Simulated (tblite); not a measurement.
Species: C6H7F3S.
SMILES with atom numbers: `[F:1][C:2]([F:3])([F:4])[S:5][C:6]1=[CH:7][CH2:8][CH2:9][CH2:10]1` (hydrogens: H11 on C7; H12, H13 on C8; H14, H15 on C9; H16, H17 on C10)

Computed with GFN2-xTB (tblite), gas phase: L-BFGS steps from a force-field or distance-geometry start until the largest atomic force falls under 0.01 eV/Å.

Step 11: E = -920.8506 eV
```
atom  x, y, z in Å  |  force x, y, z in eV/Å
F1      3.2954   -0.6486    0.2250    0.077  -0.175   0.106
C2      2.9556    0.5302   -0.2872   -0.120   0.005  -0.139
F3      3.9921    0.9960   -0.9762    0.171   0.016   0.100
F4      2.7430    1.3490    0.7397   -0.073   0.086   0.028
S5      1.5656    0.4073   -1.4548   -0.061   0.069  -0.230
C6      0.1795   -0.0079   -0.4601   -0.142  -0.042   0.121
C7      0.0619   -0.2499    0.8411    0.158   0.063  -0.220
C8     -1.3701   -0.5581    1.1632   -0.018  -0.012   0.061
C9     -2.1070    0.1293    0.0093   -0.059  -0.060  -0.082
C10    -1.1534   -0.1347   -1.1629   -0.021  -0.015  -0.075
H11     0.8302   -0.2489    1.5876    0.120  -0.031   0.035
H12    -1.6630   -0.2207    2.1538   -0.056   0.086   0.013
H13    -1.5117   -1.6434    1.1109   -0.081   0.024   0.062
H14    -3.1124   -0.2538   -0.1558    0.031  -0.033  -0.011
H15    -2.1670    1.2063    0.2047   -0.003  -0.174  -0.059
H16    -1.2776    0.5272   -2.0240    0.067   0.043   0.234
H17    -1.2678   -1.1674   -1.5241    0.009   0.150   0.055
```

Step 12: E = -920.8597 eV
```
atom  x, y, z in Å  |  force x, y, z in eV/Å
F1      3.2856   -0.6511    0.2251   -0.003  -0.122   0.078
C2      2.9405    0.5276   -0.2911    0.043  -0.004  -0.041
F3      3.9847    0.9906   -0.9711    0.153   0.033   0.053
F4      2.7314    1.3490    0.7369   -0.105   0.042  -0.009
S5      1.5558    0.4079   -1.4596    0.013   0.062  -0.207
C6      0.1797   -0.0113   -0.4564   -0.098  -0.004  -0.018
C7      0.0615   -0.2537    0.8416    0.201   0.073  -0.115
C8     -1.3705   -0.5555    1.1661    0.048  -0.012   0.051
C9     -2.1053    0.1240    0.0059   -0.052  -0.064  -0.031
C10    -1.1469   -0.1320   -1.1633   -0.103  -0.009  -0.040
H11     0.8322   -0.2550    1.5836    0.142  -0.035   0.087
H12    -1.6544   -0.2032    2.1544   -0.095   0.046  -0.003
H13    -1.5055   -1.6411    1.1220   -0.133   0.010   0.090
H14    -3.1066   -0.2677   -0.1591    0.008  -0.009  -0.023
H15    -2.1664    1.1999    0.2012   -0.046  -0.146  -0.058
H16    -1.2630    0.5432   -2.0135    0.035   0.031   0.176
H17    -1.2597   -1.1596   -1.5327   -0.007   0.108   0.009
```

Step 13: E = -920.8672 eV
```
atom  x, y, z in Å  |  force x, y, z in eV/Å
F1      3.2777   -0.6546    0.2263   -0.082  -0.028   0.025
C2      2.9294    0.5251   -0.2947    0.163  -0.014   0.038
F3      3.9813    0.9867   -0.9654    0.110   0.026   0.031
F4      2.7204    1.3493    0.7340   -0.123  -0.019  -0.065
S5      1.5480    0.4095   -1.4674    0.078   0.042  -0.121
C6      0.1788   -0.0138   -0.4549   -0.001   0.035  -0.131
C7      0.0643   -0.2558    0.8410    0.166   0.051   0.017
C8     -1.3695   -0.5533    1.1690    0.100  -0.003   0.024
C9     -2.1044    0.1182    0.0029   -0.025  -0.068   0.040
C10    -1.1435   -0.1298   -1.1636   -0.120   0.002   0.021
H11     0.8365   -0.2604    1.5819    0.128  -0.033   0.079
H12    -1.6493   -0.1885    2.1548   -0.102   0.015  -0.028
H13    -1.5032   -1.6389    1.1328   -0.146   0.005   0.111
H14    -3.1021   -0.2791   -0.1622   -0.028  -0.011  -0.029
H15    -2.1670    1.1921    0.1973   -0.082  -0.081  -0.046
H16    -1.2508    0.5569   -2.0021   -0.009   0.052   0.082
H17    -1.2535   -1.1517   -1.5397   -0.027   0.029  -0.050
```

Step 14: E = -920.8743 eV
```
atom  x, y, z in Å  |  force x, y, z in eV/Å
F1      3.2680   -0.6587    0.2283   -0.131   0.062  -0.026
C2      2.9214    0.5226   -0.2976    0.204  -0.018   0.071
F3      3.9798    0.9835   -0.9597    0.074   0.007   0.032
F4      2.7075    1.3492    0.7302   -0.119  -0.069  -0.109
S5      1.5422    0.4116   -1.4772    0.129   0.014  -0.012
C6      0.1783   -0.0155   -0.4554    0.101   0.059  -0.167
C7      0.0703   -0.2566    0.8401    0.088   0.013   0.109
C8     -1.3663   -0.5511    1.1723    0.119   0.006  -0.001
C9     -2.1038    0.1112    0.0010    0.004  -0.062   0.098
C10    -1.1421   -0.1275   -1.1635   -0.073   0.012   0.065
H11     0.8433   -0.2665    1.5824    0.091  -0.023   0.028
H12    -1.6464   -0.1741    2.1545   -0.084  -0.009  -0.055
H13    -1.5038   -1.6365    1.1457   -0.126   0.012   0.122
H14    -3.0984   -0.2901   -0.1657   -0.056  -0.029  -0.021
H15    -2.1695    1.1830    0.1927   -0.111  -0.005  -0.024
H16    -1.2394    0.5710   -1.9900   -0.063   0.075  -0.008
H17    -1.2481   -1.1434   -1.5481   -0.048  -0.046  -0.102
```

Q: Estimate the geometry and energy of step 15. (The exact step hangs on the optimiser's Hessian estimate; all steps are aligned on step 14, rigid shifts and turns removed.)

A: E = -920.8819 eV, largest force 0.216 eV/Å
```
atom  x, y, z in Å  |  force x, y, z in eV/Å
F1      3.2544   -0.6628    0.2303   -0.135   0.116  -0.060
C2      2.9154    0.5197   -0.3001    0.162  -0.011   0.053
F3      3.9794    0.9804   -0.9534    0.060  -0.016   0.050
F4      2.6907    1.3480    0.7248   -0.090  -0.087  -0.122
S5      1.5387    0.4140   -1.4883    0.158  -0.017   0.087
C6      0.1795   -0.0166   -0.4574    0.170   0.057  -0.120
C7      0.0791   -0.2569    0.8394   -0.008  -0.029   0.132
C8     -1.3604   -0.5488    1.1763    0.092   0.010  -0.017
C9     -2.1031    0.1025    0.0006    0.028  -0.037   0.111
C10    -1.1416   -0.1248   -1.1630    0.018   0.016   0.066
H11     0.8526   -0.2739    1.5842    0.041  -0.007  -0.045
H12    -1.6444   -0.1584    2.1532   -0.044  -0.024  -0.072
H13    -1.5067   -1.6336    1.1630   -0.076   0.026   0.121
H14    -3.0950   -0.3029   -0.1700   -0.058  -0.052   0.005
H15    -2.1748    1.1730    0.1873   -0.132   0.059   0.009
H16    -1.2279    0.5878   -1.9769   -0.121   0.075  -0.067
H17    -1.2429   -1.1346   -1.5600   -0.065  -0.079  -0.132
```

The energy changes by -0.0075 eV. The first-order estimate −F·Δx gives -0.0104 eV and the mean of the old and new forces, exact on a quadratic surface, -0.0075 eV. The step makes an angle of 70° with the force vector and moves no atom by more than 0.024 Å.
